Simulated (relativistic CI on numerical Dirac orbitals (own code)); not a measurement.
**Calculated levels, Es LIX**

These numbers are calculated, not measured: Dirac-Coulomb-Breit CI, orbitals from a KLI potential per configuration, QED by a radiative potential, unscaled Slater integrals (own radial code, finite nucleus).

CI space (outside the closed core [Ar] 3d10): 4s2.4p6.4d5, 4s2.4p6.4d4.4f, 4s2.4p5.4d6, 4s.4p6.4d5.4f, 4p6.4d7, 4p5.4d8, 4s2.4p6.4d3.5s2, 4s2.4p6.4d2.4f.5s2, 4s.4p6.4d3.4f.5s2. Double excitations out of closed p, d and f shells are left out; levels of such configurations are missing from the list, as are those of other unlisted configurations, and high levels can miss mixing partners.

The lowest level is 4s2.4p6.4d5 2D_5/2, with 28 % of that term; Hund's rules for 4s2.4p6.4d5 give 6S with J = 5/2, of which the calculation keeps J, while another term leads.

| No. | Configuration | Term | J | E (cm⁻¹) | % | Landé g |
| --- | --- | --- | --- | --- | --- | --- |
| 1 | 4s2.4p6.4d5 | 2D | 5/2 | 0 | 28 | 1.231 |
| 2 | 4s2.4p6.4d5 | 6S | 5/2 | 605483 | 30 | 1.320 |
| 3 | 4s2.4p6.4d5 | 4G | 7/2 | 663254 | 29 | 1.169 |
| 4 | 4s2.4p6.4d5 | 4D | 3/2 | 672634 | 37 | 1.115 |
| 5 | 4s2.4p6.4d5 | 2H | 11/2 | 673284 | 47 | 1.091 |
| 6 | 4s2.4p6.4d5 | 2G | 9/2 | 700607 | 37 | 1.127 |
| 7 | 4s2.4p6.4d5 | 2D | 5/2 | 721276 | 40 | 1.121 |
| 8 | 4s2.4p6.4d5 | 2F | 7/2 | 741043 | 40 | 1.056 |
| 9 | 4s2.4p6.4d5 | 2S | 1/2 | 745357 | 36 | 1.713 |
| 10 | 4s2.4p6.4d5 | 2D | 3/2 | 835453 | 67 | 0.810 |
| 11 | 4s2.4p6.4d5 | 6S | 5/2 | 1261401 | 40 | 1.340 |
| 12 | 4s2.4p6.4d5 | 4D | 7/2 | 1309380 | 52 | 1.208 |
| 13 | 4s2.4p6.4d5 | 4G | 11/2 | 1314025 | 51 | 1.094 |
| 14 | 4s2.4p6.4d5 | 4G | 9/2 | 1323040 | 65 | 1.142 |
| 15 | 4s2.4p6.4d5 | 2I | 13/2 | 1343163 | 100 | 1.067 |
| 16 | 4s2.4p6.4d5 | 4D | 1/2 | 1345691 | 79 | 0.410 |
| 17 | 4s2.4p6.4d5 | 4P | 3/2 | 1353873 | 54 | 1.156 |
| 18 | 4s2.4p6.4d5 | 2F | 5/2 | 1358996 | 42 | 1.021 |
| 19 | 4s2.4p6.4d5 | 2H | 9/2 | 1387370 | 53 | 1.101 |
| 20 | 4s2.4p6.4d5 | 2G | 7/2 | 1400477 | 61 | 0.984 |
| 21 | 4s2.4p6.4d5 | 4F | 5/2 | 1406963 | 66 | 1.052 |
| 22 | 4s2.4p6.4d5 | 2D | 3/2 | 1409516 | 82 | 0.865 |
| 23 | 4s2.4p6.4d5 | 4P | 1/2 | 1441067 | 51 | 1.736 |
| 24 | 4s2.4p6.4d5 | 2G | 7/2 | 1443769 | 49 | 1.027 |
| 25 | 4s2.4p6.4d5 | 2G | 9/2 | 1487176 | 82 | 1.103 |
| 26 | 4s2.4p6.4d5 | 2P | 3/2 | 1559237 | 74 | 1.178 |
| 27 | 4s2.4p6.4d5 | 2D | 5/2 | 1583373 | 83 | 1.175 |
| 28 | 4s2.4p6.4d5 | 4P | 5/2 | 1975791 | 33 | 1.262 |
| 29 | 4s2.4p6.4d5 | 2F | 7/2 | 2025648 | 28 | 1.179 |
| 30 | 4s2.4p6.4d5 | 2H | 11/2 | 2035972 | 53 | 1.074 |
| 31 | 4s2.4p6.4d5 | 4D | 3/2 | 2037873 | 33 | 1.027 |
| 32 | 4s2.4p6.4d5 | 2G | 9/2 | 2067938 | 48 | 1.117 |
| 33 | 4s2.4p6.4d5 | 2D | 5/2 | 2091823 | 55 | 1.110 |
| 34 | 4s2.4p6.4d5 | 2G | 7/2 | 2107460 | 47 | 1.026 |
| 35 | 4s2.4p6.4d5 | 2S | 1/2 | 2135636 | 40 | 1.441 |
| 36 | 4s2.4p6.4d5 | 2D | 3/2 | 2220122 | 73 | 0.847 |
| 37 | 4d4(3P).4f | 4G° | 5/2 | 2440072 | 29 | 0.836 |
| 38 | 4d4(1S).4f | 2F° | 7/2 | 2675383 | 13 | 1.184 |
| 39 | 4p5.4d6(3F) | 4G° | 11/2 | 2728639 | 43 | 1.260 |
| 40 | 4s2.4p6.4d5 | 2D | 5/2 | 2731942 | 34 | 1.165 |
| 41 | 4p5.4d6(1D) | 2D° | 5/2 | 2766920 | 31 | 1.241 |
| 42 | 4p5.4d6(3F) | 4F° | 9/2 | 2788232 | 39 | 1.241 |
| 43 | 4p5.4d6(3P) | 4D° | 7/2 | 2820320 | 28 | 1.226 |
| 44 | 4p5.4d6(1D) | 2P° | 1/2 | 2837469 | 41 | 1.121 |
| 45 | 4p5.4d6(3F) | 4D° | 7/2 | 2897622 | 27 | 1.196 |

Energies count from the lowest computed level; ° marks odd parity. Percentages are summed over parent terms; the parents shown are those of the largest component, closed shells are left out there.

The mean weight of the leading LS term, summed over parents, in these 45 levels is 48 %, and that of the leading jj configuration (from the same eigenvectors) 97 %, so jj coupling describes them better and the LS labels are nominal.

At this charge energies of transitions that change n are usually good to better than 1 %, and those within a shell (Δn = 0) to a few per cent.

LS names give the leading component of a level, which can be under half, so a name can repeat, a term be missing and a line seem to break the LS rules.

The calculation behind this took 1.4 s (wall time) on one thread of Intel Xeon Platinum 8375C (Ice Lake). The host was shared with other jobs.
